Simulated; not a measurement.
Values are calculated unless marked as measured or tabulated.
All-electron atom: Fr in [Rn] 5f0.5 7p0.5 (fractional occupations, a model configuration). Level of theory: scalar-relativistic Kohn-Sham, LDA (Slater exchange, Perdew-Wang correlation), spin-polarised, spherical densities, point nucleus; open shells are filled with parallel spins first (spin-orbit coupling, left out, can overturn this in heavy ions) (a radial shooting solver on a logarithmic mesh with Libxc functionals).

Local quantities along the radius. ELF = 1/(1 + alpha^2) is the electron localisation function; alpha = (tau - tau_W)/tau_unif compares the Pauli kinetic energy density with that of the uniform gas (summed over spins); r v_xc is r times the local exchange-correlation potential of spin up (hartree bohr); 4 pi r^2 rho is in e/bohr; s = |grad rho|/(2 (3 pi^2)^(1/3) rho^(4/3)) is the reduced gradient. tau is taken from the large components.

| r (bohr) | ELF | alpha | r v_xc | 4 pi r^2 rho | s |
|---|---|---|---|---|---|
| 0.001771 | 0.999 | 0.02838 | -0.1682 | 35.12 | 0.7305 |
| 0.002129 | 0.999 | 0.03210 | -0.1925 | 43.79 | 0.6909 |
| 0.002559 | 0.999 | 0.03713 | -0.2194 | 53.91 | 0.6616 |
| 0.0031 | 0.998 | 0.04444 | -0.2501 | 65.87 | 0.6413 |
| 0.003727 | 0.997 | 0.05444 | -0.2818 | 78.34 | 0.6312 |
| 0.00448 | 0.995 | 0.06907 | -0.3151 | 91.14 | 0.6302 |
| 0.005385 | 0.992 | 0.09125 | -0.3494 | 103.3 | 0.6381 |
| 0.006524 | 0.984 | 0.1281 | -0.3851 | 114.0 | 0.6557 |
| 0.007842 | 0.966 | 0.1864 | -0.4177 | 121.0 | 0.6805 |
| 0.009427 | 0.925 | 0.2850 | -0.4475 | 123.6 | 0.7097 |
| 0.01142 | 0.824 | 0.4621 | -0.4746 | 121.5 | 0.7351 |
| 0.01373 | 0.647 | 0.7381 | -0.4974 | 116.2 | 0.7343 |
| 0.0165 | 0.451 | 1.103 | -0.5207 | 110.7 | 0.6779 |
| 0.01984 | 0.343 | 1.384 | -0.5517 | 109.3 | 0.5495 |
| 0.02404 | 0.362 | 1.328 | -0.6011 | 116.5 | 0.3877 |
| 0.02889 | 0.492 | 1.015 | -0.6670 | 132.2 | 0.2933 |
| 0.03473 | 0.652 | 0.7313 | -0.7431 | 151.8 | 0.2876 |
| 0.04208 | 0.739 | 0.5949 | -0.8171 | 166.3 | 0.3454 |
| 0.05058 | 0.714 | 0.6331 | -0.8684 | 165.6 | 0.4233 |
| 0.0608 | 0.566 | 0.8749 | -0.8966 | 151.1 | 0.4751 |
| 0.07308 | 0.386 | 1.262 | -0.9204 | 135.4 | 0.4239 |
| 0.08855 | 0.373 | 1.296 | -0.9803 | 134.5 | 0.2682 |
| 0.1064 | 0.546 | 0.9125 | -1.081 | 149.5 | 0.2061 |
| 0.1279 | 0.695 | 0.6629 | -1.176 | 159.6 | 0.2782 |
| 0.155 | 0.666 | 0.7079 | -1.213 | 143.5 | 0.4115 |
| 0.1863 | 0.430 | 1.151 | -1.189 | 111.4 | 0.4715 |
| 0.224 | 0.298 | 1.535 | -1.198 | 94.04 | 0.2945 |
| 0.2692 | 0.491 | 1.019 | -1.313 | 102.4 | 0.1529 |
| 0.3262 | 0.698 | 0.6571 | -1.441 | 111.1 | 0.2434 |
| 0.3921 | 0.689 | 0.6717 | -1.458 | 94.54 | 0.4067 |
| 0.4713 | 0.494 | 1.012 | -1.366 | 63.48 | 0.5480 |
| 0.5711 | 0.317 | 1.468 | -1.268 | 40.93 | 0.4891 |
| 0.6865 | 0.455 | 1.094 | -1.272 | 33.70 | 0.3443 |
| 0.8251 | 0.649 | 0.7357 | -1.301 | 29.43 | 0.3988 |
| 0.9918 | 0.613 | 0.7950 | -1.267 | 21.98 | 0.5488 |
| 1.202 | 0.428 | 1.156 | -1.177 | 13.95 | 0.6567 |
| 1.445 | 0.363 | 1.324 | -1.108 | 9.257 | 0.6150 |
| 1.736 | 0.520 | 0.9616 | -1.082 | 6.875 | 0.5743 |
| 2.104 | 0.713 | 0.6342 | -1.051 | 4.956 | 0.6982 |
| 2.529 | 0.744 | 0.5863 | -0.9747 | 3.082 | 0.9775 |
| 3.04 | 0.602 | 0.8129 | -0.8466 | 1.531 | 1.454 |
| 3.654 | 0.220 | 1.882 | -0.6905 | 0.6015 | 2.200 |
| 4.427 | 0.023 | 6.487 | -0.5518 | 0.2044 | 2.754 |
| 5.322 | 0.026 | 6.143 | -0.5055 | 0.1080 | 1.675 |
| 6.397 | 0.123 | 2.668 | -0.5234 | 0.09276 | 1.133 |
| 7.751 | 0.149 | 2.388 | -0.5319 | 0.07708 | 1.582 |
| 9.316 | 0.055 | 4.155 | -0.5037 | 0.05184 | 2.249 |
| 11.2 | 0.009 | 10.57 | -0.4581 | 0.03064 | 2.515 |
| 13.46 | 0.003 | 17.99 | -0.4445 | 0.02228 | 1.417 |
| 16.31 | 0.005 | 14.23 | -0.4917 | 0.02444 | 0.4729 |
| 19.61 | 0.009 | 10.56 | -0.5550 | 0.02886 | 0.7000 |
| 23.57 | 0.011 | 9.679 | -0.5813 | 0.02682 | 1.497 |
| 28.55 | 0.007 | 12.15 | -0.5283 | 0.01570 | 3.090 |
| 34.32 | 0.002 | 22.21 | -0.4021 | 0.005282 | 6.379 |
| 41.26 | 0.000 | 61.90 | -0.2499 | 0.0009447 | 14.52 |

On this mesh the ELF has minima near r = 0.020, 0.089, 0.22, 0.57, 1.4, 4.4 bohr, which separate the shells, and maxima near 0.042 (0.74), 0.13 (0.69), 0.33 (0.70), 0.83 (0.65), 2.5 (0.74), 7.8 (0.15).

The run behind this took 0.39 s on one thread of Arm Neoverse V2. The host was shared with other jobs, which can slow a run.
